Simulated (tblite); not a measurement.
Start geometry of `O[SiH2]C1=NOC=C1` from a force field or distance geometry (Å):
```
atom  x, y, z in Å
O1    -2.733    0.721    0.340
Si2   -1.658   -0.508    0.099
C3     0.119    0.112    0.003
C4     1.248   -0.682   -0.203
C5     2.282    0.210   -0.197
O6     1.794    1.467   -0.032
N7     0.419    1.416    0.097
H8    -2.319    1.606    0.394
H9    -2.021   -1.238   -1.131
H10   -1.798   -1.476    1.233
H11    1.319   -1.762   -0.312
H12    3.350    0.133   -0.316
```

Question: What comes out of this run: tblite 0.8.0, GFN2-xTB geometry optimisation, gas phase?

Answer: 
```
atom  x, y, z in Å
O1    -2.638    0.756    0.332
Si2   -1.695   -0.542    0.109
C3     0.093    0.034   -0.008
C4     1.292   -0.702   -0.201
C5     2.266    0.247   -0.199
O6     1.721    1.453   -0.023
N7     0.376    1.307    0.094
H8    -2.242    1.624    0.385
H9    -2.065   -1.190   -1.148
H10   -1.829   -1.433    1.260
H11    1.392   -1.760   -0.319
H12    3.331    0.206   -0.308
```

The energy falls by 4.0 kcal/mol over 38 L-BFGS steps, the largest force on an atom goes from 2.53 to 0.009 eV/Å, and the atoms move by 0.076 Å rms after alignment. The bond that changes most is Si2–H10 (oxygen-bound silicon to Si–H hydrogen), which shortens by 0.036 Å. Bonds longer at the end by more than 0.005 Å: 1 of 12; shorter: 10. Among the angles that change most is H9–Si2–H10, from 106.8° to 112.6°. Rotational constants go from 6187, 1375, 1140 to 6258, 1411, 1167 MHz. The orientation of the end geometry is arbitrary; only internal coordinates are fixed.

Its GFN2-xTB frequencies are all real (lowest 38 cm⁻¹). One conformer, not necessarily the lowest. 3 starts were optimised and ended at 0.00, 1.63 and 1.73 kcal/mol (GFN2-xTB); the lowest of these is shown.

The numbers are calculated, not measured.

Wall-clock times with 12 atoms in the input: GFN2-xTB geometry optimisation, 0.33 s; GFN2-xTB harmonic vibrations run, 0.5 s. They ran on one thread of Arm Neoverse N1. Each time covers all that its run computed. The hosts were shared with other jobs.
